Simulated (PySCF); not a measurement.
Predicted microwave data (PBE0-D3(BJ)/def2-SVP geometry optimisation, gas phase in PySCF) for one isomer of C4H8BF:

| Property | Result |
| --- | --- |
| Rotational constants | A = 4569, B = 2999, C = 1852 MHz |
| Dipole components | \|μa\| = 0.92 D, \|μb\| = 1.11 D, \|μc\| = 0.03 D |
| Inertial defect | -6.31 u·Å² |
| κ | -0.16 |

Question: Which structure is it? (One computed conformer of each.)
A. `CB(C)/C=C/F`
B. `[CH2:1]=[C:2]([CH3:3])[B:4]([CH3:5])[F:6]` with C1–C2–B4–C5 178°
C. `F/C=C\B(C)C`

Answer: B. It is C=C(C)B(C)F, an asymmetric top. The candidates at the same level (rigid rotor, commonest isotopes):

```tsv
SMILES	A (MHz)	B (MHz)	C (MHz)	μa (D)	μb (D)	μc (D)	Δ (u·Å²)	point group	rotor
CB(C)/C=C\F	6223	2228	1674	0.28	1.24	0.02	-6.20	near Cs	asymmetric top
C=C(C)B(C)F	4569	2999	1852	0.92	1.11	0.03	-6.31	near Cs	asymmetric top
CB(C)/C=C/F	6912	1727	1406	0.50	0.58	0.05	-6.22	near Cs	asymmetric top
```

`CB(C)/C=C\F` has A 36 % too high; `CB(C)/C=C/F` has A 51 % too high. No structure here is proved a minimum.

Time and hardware: 3 timed runs behind this (PBE0-D3(BJ)/def2-SVP geometry optimisation; inputs of 14 atoms) took 51 to 82 s of wall time each, on one thread of Arm Neoverse N1 or Arm Neoverse V2. The hosts were shared with other jobs.
